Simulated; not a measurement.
Species: No2+. Configuration: [Rn] 5f14 (the NIST ground configuration). Method: scalar-relativistic Kohn-Sham, exchange-only LDA, spin-polarised, spherical densities, point nucleus; computed with a radial shooting solver on a logarithmic mesh with Libxc functionals.

Unscreened Slater integrals over Kohn-Sham orbitals (cm^-1). They are taken over the spin-up orbitals.

\begin{tabular}{lr}
integral & value \\ \hline
F0(5f,5f) & 191370 \\
F2(5f,5f) & 93564 \\
F4(5f,5f) & 60794 \\
F6(5f,5f) & 44558 \\
F0(5f,6p) & 145640 \\
F2(5f,6p) & 61617 \\
G2(5f,6p) & 39092 \\
G4(5f,6p) & 28749 \\
F0(5f,6s) & 173560 \\
G3(5f,6s) & 52559 \\
F0(5f,5d) & 223400 \\
F2(5f,5d) & 106560 \\
F4(5f,5d) & 69095 \\
G1(5f,5d) & 128210 \\
G3(5f,5d) & 79355 \\
G5(5f,5d) & 56710 \\
F0(6p,6p) & 127110 \\
F2(6p,6p) & 69117 \\
F0(6p,6s) & 141270 \\
G1(6p,6s) & 83918 \\
F0(6p,5d) & 156760 \\
F2(6p,5d) & 49435 \\
G1(6p,5d) & 13526 \\
G3(6p,5d) & 12978 \\
F0(6s,6s) & 164000 \\
F0(6s,5d) & 193610 \\
G2(6s,5d) & 33382 \\
F0(5d,5d) & 275250 \\
F2(5d,5d) & 145140 \\
F4(5d,5d) & 99061 \\
\end{tabular}

Run time: the calculation behind this needed 0.46 s (wall time) on one thread (processor not recorded).
